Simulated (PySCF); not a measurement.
# Heavy-atom effects in 2-Iodopyridine (Ic1ccccn1, C₅H₄IN)

Atom-mapped SMILES (the numbers label the heavy atoms): `[I:1][c:2]1[cH:3][cH:4][cH:5][cH:6][n:7]1`. Hydrogens are named by the atom that carries them.

Calculated values (PySCF 2.14.0): GIAO shieldings, PBE/pcSseg-1 (x2c-TZVPall-2c with s functions decontracted on I), gas phase, Gaussian nuclear model, structure from PBE0-D3(BJ)/def2-SVP.

Isotropic shieldings, scalar-relativistic X2C:
```json
{"atoms": "I1", "σ (ppm)": "2910"}
{"atoms": "N7", "σ (ppm)": "-103.8"}
{"atoms": "C2", "σ (ppm)": "9.8"}
{"atoms": "C3", "σ (ppm)": "41.1"}
{"atoms": "C4", "σ (ppm)": "41.1"}
{"atoms": "C5", "σ (ppm)": "54.8"}
{"atoms": "C6", "σ (ppm)": "26.4"}
{"atoms": "H(C3)", "σ (ppm)": "23.71"}
{"atoms": "H(C4)", "σ (ppm)": "23.92"}
{"atoms": "H(C5)", "σ (ppm)": "24.30"}
{"atoms": "H(C6)", "σ (ppm)": "22.86"}
```

Problem. What does spin–orbit coupling add to each value?

Solution. 
```csv
atoms,place against the nearest atom past Zn,spin change,"σ, full (ppm)"
I1,itself,+1341,4251
N7,2 bonds away,-4.2,-108.0
C2,bonded,+44.7,54.5
C3,2 bonds away,-1.7,39.3
C4,3 bonds away,+0.4,41.4
C5,4 bonds away,+0.1,54.9
C6,3 bonds away,+1.1,27.5
H(C3),3 bonds away,-0.26,23.46
H(C4),4 bonds away,+0.21,24.14
H(C5),5 bonds away,-0.09,24.22
H(C6),4 bonds away,+0.01,22.86
```

Spin change: spin–orbit X2C less spin-free X2C; at a heavy nucleus it also holds the spin-dependent field terms, which shield all compounds of the element alike (a few ppm at F already). Among H and C the largest spin change is at C2 (bonded): shielded by 44.7 ppm, so its chemical shift falls against a spin-free estimate.

Problem. How much does spin–orbit coupling lower the total energy, and what happens to the HOMO–LUMO gap?

Solution. With screened-nuclear spin–orbit coupling the energy falls by 33.3 eV, nearly all of it in the cores of the heavy atoms; the gap goes from 3.92 to 3.73 eV.

Time and hardware: of two timed runs behind this (inputs of 11 atoms), the shorter took 29 s of wall time and the longer 1.8 min, on one thread of Arm Neoverse V1. The hosts were shared with other jobs, which can slow a run.
